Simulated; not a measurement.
A geometry optimisation was started from the structure below. C3H4Al (charge -1), drawn as C#C[CH-][AlH2].

```xyz
8

C     -1.2084    -0.0859     0.1041
C      0.0542    -0.5171     0.6325
Al     1.7272     0.1348    -0.1636
C     -2.2692     0.2761    -0.3395
H      0.0849    -1.2012     1.4694
H      1.6802     1.1451    -1.3994
H      3.1315    -0.3458     0.4255
H     -3.2004     0.5940    -0.7291
```
Charge -1, spin multiplicity 1.

Task: What does the optimisation end at, by B3LYP (VWN5)-D3(BJ)/def2-TZVPD, restricted?

Result: After 8 energy evaluations the energy has fallen by 4.42 kcal/mol and the intended bonds are there. The end point (Cs): first-order saddle, 61i cm⁻¹. The lowest imaginary mode moves mainly H8. The symmetry of the start probably held the run here.
A push along the imaginary mode changes the energy by only -0.01 kcal/mol: the bonds are those of the previous point (now against before: sorted bond angles differing by up to 14°). The end point (C1): minimum.

Final geometry:
Distances (Å): C1–C2 1.392, C1–C4 1.227, C2–Al3 1.858, C2–H5 1.092, Al3–H6 1.610, Al3–H7 1.615, C4–H8 1.062; angles (°): C2–C1–C4 177.5, C1–C2–Al3 128.2, C1–C2–H5 114.4, Al3–C2–H5 117.4, C2–Al3–H6 125.3, C2–Al3–H7 120.6, H6–Al3–H7 114.1, C1–C4–H8 165.5.

Bonds are judged by distance (1.2 times the sum of covalent radii, 1.32 for bridging hydrogen, 1.5 where pieces are held stiffly; atoms across a flat four-ring of two O, N, S or halogen bridges, and doubly bridged s-block atoms, are not joined).
